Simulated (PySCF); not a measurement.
Several orderings of computed values.

Each SMILES stands for a single optimised conformer of the isolated species, non-relativistic unless stated. Electronic properties by PySCF.

The conformers computed, where there is a choice (atom-mapped SMILES and torsion angles):
- `[CH3:1][C:2]([CH3:3])([CH3:4])[SiH2:5][OH:6]`: C1–C2–Si5–O6 -60°, H–O6–Si5–C2 -54°
- `[CH:1]#[C:2][C:3]#[C:4][Si@@H:5]([C:6]#[CH:7])[SiH2:8][NH2:9]`: C4–Si5–Si8–N9 124°, H–N9–Si8–Si5 -52°, H–N9–Si8–Si5 170°
- `[O:1]=[S:2](=[O:3])([OH:4])[C@H:5]1[O:6][CH2:7][SiH2:8]1`: O1–S2–C5–O6 169°, H–O4–S2–O1 176°
- `[CH3:1]/[C:2]([F:3])=[C:4](/[CH2:5][F:6])[SiH2:7][OH:8]`: C2–C4–C5–F6 -142°, C2–C4–Si7–O8 -171°, H–O8–Si7–C4 -45°
- `[CH3:1][C@@H:2]([F:3])[Si@@H:4]([CH:5]=[O:6])[CH2:7][F:8]`: C1–C2–Si4–C5 -61°, C2–Si4–C5–O6 113°, C2–Si4–C7–F8 51°
- `[F:1][CH2:2][O:3][C@@H:4]1[SiH2:5][CH2:6][C@H:7]1[F:8]`: F1–C2–O3–C4 -83°, C2–O3–C4–Si5 169°

Problem. Rank by smallest rotational constant, lowest first (GFN2-xTB).
A. `C(/F)(C)=C(/CF)[SiH2]O`
B. `C#CC#C[Si@@H](C#C)[SiH2]N`
C. `C[C@@H](F)[Si@@H](C=O)CF`
D. `CC(C)(C)[SiH2]O`
E. `O=S(=O)(O)[C@H]1OC[SiH2]1`
F. `CC#CC1=C(F)C=C[SiH2]1`

Solution. B (0.436 GHz), F (0.646 GHz), A (0.833 GHz), C (0.924 GHz), E (1.127 GHz), D (1.836 GHz).

Problem. By how much do the two ends of that ranking differ?

Solution. By 1.400 GHz, between `CC(C)(C)[SiH2]O` and `C#CC#C[Si@@H](C#C)[SiH2]N`.

Problem. Rank by dipole moment, lowest first (CAM-B3LYP/def2-SVPD at GFN2-xTB geometries).
A. `O=S(=O)(O)[C@H]1OC[SiH2]1`
B. `FCO[C@@H]1[SiH2]C[C@H]1F`
C. `C#C[Si@H]1[C@H](C#N)[C@@H]1F`
D. `C[C@@H](F)[Si@@H](C=O)CF`

Solution. D (0.70 D), B (2.33 D), A (4.51 D), C (6.27 D).

Problem. By how much do the two ends of that ranking differ?

Solution. By 5.57 D, between `C#C[Si@H]1[C@H](C#N)[C@@H]1F` and `C[C@@H](F)[Si@@H](C=O)CF`.

Problem. Rank by electronic spatial extent ⟨r²⟩ about the centre of nuclear charge, highest first (CAM-B3LYP/def2-SVPD at GFN2-xTB geometries).
A. `C(O[C@H]1[C@H](F)C[SiH2]1)F`
B. `O=S(=O)(O)[C@H]1OC[SiH2]1`
C. `C[C@@H](F)[Si@@H](C=O)CF`
D. `C#C[Si@H]1[C@H](C#N)[C@@H]1F`

Solution. C (1303 bohr²), D (1261 bohr²), A (1233 bohr²), B (1125 bohr²).

Problem. By how much do the two ends of that ranking differ?

Solution. By 178 bohr², between `C[C@@H](F)[Si@@H](C=O)CF` and `O=S(=O)(O)[C@H]1OC[SiH2]1`.

Problem. Rank by HOMO–LUMO gap, lowest first (CAM-B3LYP/def2-SVPD at GFN2-xTB geometries).
A. `O=S(=O)([C@@H]1[SiH2]CO1)O`
B. `C[C@@H](F)[Si@@H](C=O)CF`
C. `FCO[C@@H]1[SiH2]C[C@H]1F`
D. `C#C[Si@H]1[C@H](C#N)[C@@H]1F`

Solution. B (7.99 eV), D (8.41 eV), A (9.74 eV), C (10.42 eV).

Problem. Give the two extremes of that set in kcal/mol.

Solution. `C[C@@H](F)[Si@@H](C=O)CF`: 184 kcal/mol; `FCO[C@@H]1[SiH2]C[C@H]1F`: 240 kcal/mol.

Problem. Rank by lowest singlet excitation, lowest first (TDDFT CAM-B3LYP/def2-SVPD at GFN2-xTB geometries).
A. `O=S(=O)(O)[C@H]1OC[SiH2]1`
B. `C[C@@H](F)[Si@@H](C=O)CF`
C. `C#C[Si@H]1[C@H](C#N)[C@@H]1F`
D. `[C@H]1([SiH2]C[C@H]1F)OCF`

Solution. B (3.19 eV), C (5.52 eV), A (6.65 eV), D (7.21 eV).

Problem. By how much do the two ends of that ranking differ?

Solution. By 4.02 eV, between `FCO[C@@H]1[SiH2]C[C@H]1F` and `C[C@@H](F)[Si@@H](C=O)CF`.

Run times: 8 timed runs behind this (inputs of 12 to 18 atoms) took 66 s to 2.2 min of wall time each (median 1.7 min), on one thread of Arm Neoverse N1 or Arm Neoverse V1. For example: TDDFT B3LYP/def2-SVPD (3 runs, 16 to 18 atoms), 66 s to 1.7 min each; TDDFT CAM-B3LYP/def2-SVPD (4 runs, 12 to 16 atoms), 71 s to 2.2 min each. This isn't a like-for-like benchmark. The hosts were shared, so the times are rough.
